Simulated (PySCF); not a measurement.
This PySCF input asks for the NMR shieldings of `CC(F)(F)[Si@@H](S)S[SiH3]`, C₂H₈F₂S₂Si₂; the geometry comes from GFN2-xTB.

```python
import basis_set_exchange as bse
import numpy as np
from pyscf import gto, dft
from pyscf.prop import nmr

atoms = """
C    -2.334231    0.668742    0.045557
C    -0.833680    0.522088   -0.049605
F    -0.233966    1.732274    0.238536
F    -0.475591    0.285461   -1.351668
Si   -0.047306   -0.795885    1.125635
S    -1.309903   -2.519062    1.018510
S     1.935556   -1.326991    0.584664
Si    2.829023    0.512308   -0.175730
H    -2.678232    1.437512   -0.643956
H    -2.603197    0.944981    1.060996
H    -2.802637   -0.278907   -0.206125
H    -0.101102   -0.201433    2.455389
H    -0.367227   -3.397003    1.311449
H     2.197949    0.806266   -1.448764
H     2.599606    1.519864    0.848329
H     4.217338    0.098728   -0.289663
"""
names = dict.fromkeys(["C", "F", "Si", "S", "H"], "pcSseg-1")
basis = {el: gto.basis.parse(bse.get_basis(n, elements=[el], fmt="nwchem")) for el, n in names.items()}
mol = gto.M(atom=atoms, basis=basis, charge=0, verbose=0)
mf = dft.RKS(mol, xc="PBE0")
mf.grids.level = 2
mf.grids.alignment = dft.numint.BLKSIZE   # the property module wants whole blocks of grid points
mf.conv_tol = 1e-9
mf.kernel()

calc = nmr.RKS(mf)   # GIAO
C = mf.mo_coeff
Co = C[:, mf.mo_occ > 0]
resp = mf.gen_response(singlet=True, hermi=2)
def vind(x):   # induced exchange potential for any number of trial vectors
    d = np.einsum("pi,xij,qj->xpq", C, 2 * x.reshape(-1, C.shape[1], Co.shape[1]), Co, optimize=True)
    return np.einsum("xpq,pi,qj->xij", resp(d - d.transpose(0, 2, 1)), C, Co, optimize=True).ravel()
mo1, _ = nmr.rhf.solve_mo1(calc, with_cphf=vind)
sigma = calc.kernel(mo1)
for i, s in enumerate(sigma):   # ppm
    w = np.linalg.eigvalsh((s + s.T) / 2)
    print("%2d %-2s iso %8.1f  s11 %8.1f  s22 %8.1f  s33 %8.1f" % (i, mol.atom_pure_symbol(i), w.mean(), *w))
```

Task: Give the expected output.

Result: 
```
 0 C  iso    162.4  s11    148.2  s22    151.4  s33    187.6
 1 C  iso     54.6  s11     37.2  s22     53.9  s33     72.8
 2 F  iso    291.3  s11    173.4  s22    310.7  s33    389.7
 3 F  iso    293.8  s11    183.5  s22    313.7  s33    384.3
 4 Si iso    347.5  s11    317.3  s22    344.9  s33    380.5
 5 S  iso    726.0  s11    624.0  s22    710.2  s33    843.9
 6 S  iso    801.7  s11    717.2  s22    791.5  s33    896.5
 7 Si iso    404.6  s11    371.0  s22    406.5  s33    436.3
 8 H  iso     29.7  s11     25.7  s22     27.3  s33     36.1
 9 H  iso     30.3  s11     26.7  s22     28.2  s33     35.9
10 H  iso     30.0  s11     24.8  s22     30.8  s33     34.5
11 H  iso     26.2  s11     22.8  s22     24.2  s33     31.5
12 H  iso     31.1  s11     22.3  s22     28.8  s33     42.3
13 H  iso     26.7  s11     22.1  s22     26.7  s33     31.5
14 H  iso     26.9  s11     23.2  s22     25.1  s33     32.2
15 H  iso     27.1  s11     22.8  s22     24.9  s33     33.7
```

These numbers come from an equivalent density-fitted implementation of the same equations, which agrees with the script to about 0.01 ppm for H and up to a few tenths of a ppm for heavy atoms, so last digits may differ.

Task: Turn these shieldings into chemical shifts. Scale: ¹³C (σref 186.93) and ²⁹Si (σref 349.16) and ¹H (σref 31.72) vs TMS; ¹⁹F (σref 170.95) against CFCl3; ³³S (σref 503.73) vs CS2 (reference shieldings calculated alike).

Result: Averaging equivalent atoms: C 1: 132.3; C 0: 24.5; F 2: -120.3; F 3: -122.9; Si 4: 1.6; Si 7: -55.4; S 5: -222; S 6: -298; H 11: 5.56; H 13/14/15: 4.80; H 8/9/10: 1.71; H 12: 0.57 ppm. Unscaled 19F shifts against computed CFCl3 carry errors that often reach 10 to 50 ppm.

Size and cost of the density-fitted run: 204 basis functions, 64 s wall time on 1 thread of an Arm Neoverse N1, shared host; peak memory 0.92 GiB.
